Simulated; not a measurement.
Species: Rn19+. Configuration: [Kr] 4d10 4f14 5s2 5p5.

All-electron calculation, Dirac Kohn-Sham, PBE, spin-unpolarised, spherical densities, point nucleus; open shells are shared between the two j in proportion to 2j + 1. Program: a radial shooting solver on a logarithmic mesh with Libxc functionals.

Energy parts (Ry):
| part | energy |
|---|---|
| total | -46987.2498 |
| kinetic | 55825.6521 |
| electron-nucleus | -117738.7054 |
| Hartree | 15742.5744 |
| exchange-correlation | -816.7710 |

Orbitals (lengths in bohr, moments of r in powers of bohr; r(max) is where P^2 peaks):
orbital     occ.  eigenvalue (Ry)    r(max)
1s1/2          2        -7268.102  0.009113
2s1/2          2        -1347.963   0.05362
2p1/2          2        -1297.814   0.03889
2p3/2          4        -1095.515   0.04707
3s1/2          2        -353.7179    0.1509
3p1/2          2        -331.0676    0.1403
3p3/2          4        -285.2441    0.1567
3d3/2          4        -248.6816    0.1211
3d5/2          6        -239.0805    0.1256
4s1/2          2        -107.2241    0.3373
4p1/2          2        -97.23539    0.3340
4p3/2          4        -85.62127    0.3665
4d3/2          4        -69.49577    0.3555
4d5/2          6        -67.31516    0.3651
4f5/2          6        -46.22773    0.3159
4f7/2          8        -45.68862    0.3201
5s1/2          2        -42.91427    0.7005
5p1/2    1.66667        -39.02056    0.7213
5p3/2    3.33333        -36.01329    0.7815
5d3/2          0        -29.96305    0.8336
5d5/2          0        -29.43065    0.8511
6s1/2          0        -23.19466     1.294

The highest occupied level is 5p3/2 at -489.99 eV. Summed over all electrons, <r^2> = 10.87 bohr^2, which gives a Langevin (diamagnetic) susceptibility term of -8.61 x 10^-6 cm^3/mol. For comparison, the ionisation energy in NIST's Atomic Spectra Database is 520 eV (theoretical). In exact Kohn-Sham theory the highest level is minus the ionisation energy, but local and semilocal functionals leave it too shallow, through self-interaction and a potential that decays too fast; potentials with the right tail come closer.

Beside tabulated values, note that spin-unpolarised runs miss the spin-polarisation part of the exchange energy of open shells.

The run behind this took 0.22 s of wall time on one thread (processor not recorded).
